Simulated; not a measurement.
`C[Si@@H](Cl)S[Si@@H](F)Cl` and `C[SiH](Cl)S[SiH2]Cl` differ in one atom or group.

PBE0-D4/def2-TZVP geometries, multiplicity 1. Each molecule was computed in one conformer, which needn't be the lowest.

```json
{"property": "HOMO–LUMO gap (ωB97M-V/def2-TZVPP) / eV", "`C[Si@@H](Cl)S[Si@@H](F)Cl`": "11.75"}
{"property": "size of the dipole moment (PBE/def2-TZVPP) / D", "`C[Si@@H](Cl)S[Si@@H](F)Cl`": "1.57"}
{"property": "HOMO energy (PBE0/def2-TZVPP) / eV", "`C[Si@@H](Cl)S[Si@@H](F)Cl`": "-8.12"}
{"property": "LUMO energy (PBE/def2-TZVPP) / eV", "`C[Si@@H](Cl)S[Si@@H](F)Cl`": "-1.30"}
{"property": "LUMO energy (ωB97M-V/def2-TZVPP) / eV", "`C[Si@@H](Cl)S[Si@@H](F)Cl`": "1.47"}
{"property": "size of the dipole moment (B3LYP/def2-TZVPP) / D", "`C[Si@@H](Cl)S[Si@@H](F)Cl`": "1.59"}
```

(1) What does the change do to each property? (Estimate.)

## Answers

(1) Computed: 
| property | `C[SiH](Cl)S[SiH2]Cl` | shift |
| --- | --- | --- |
| HOMO–LUMO gap (ωB97M-V/def2-TZVPP) / eV | 11.67 | -0.08 |
| size of the dipole moment (PBE/def2-TZVPP) / D | 1.56 | -0.01 |
| HOMO energy (PBE0/def2-TZVPP) / eV | -7.91 | 0.21 |
| LUMO energy (PBE/def2-TZVPP) / eV | -1.10 | 0.20 |
| LUMO energy (ωB97M-V/def2-TZVPP) / eV | 1.60 | 0.13 |
| size of the dipole moment (B3LYP/def2-TZVPP) / D | 1.54 | -0.05 |

Dipoles are sizes alone; their direction can turn.

B3LYP here is the variant with VWN-RPA as its local correlation; programs differ in this.

Positive LUMOs are unbound, so they and the gaps depend on the basis.

Wall-clock times of runs on species here (12 atoms): PBE0-D4/def2-TZVPP single point (2 runs), 2 to 2.1 s each; wB97M-V/def2-TZVPP single point (2 runs), 3.8 to 7.5 s each; PBE0-D4/def2-TZVP relaxation (2 runs), 25 to 26 s each. They ran on one NVIDIA H100 GPU, with 2 threads of AMD EPYC 7R13. The hosts and some GPUs were shared, so the times are rough. The program was a development build.
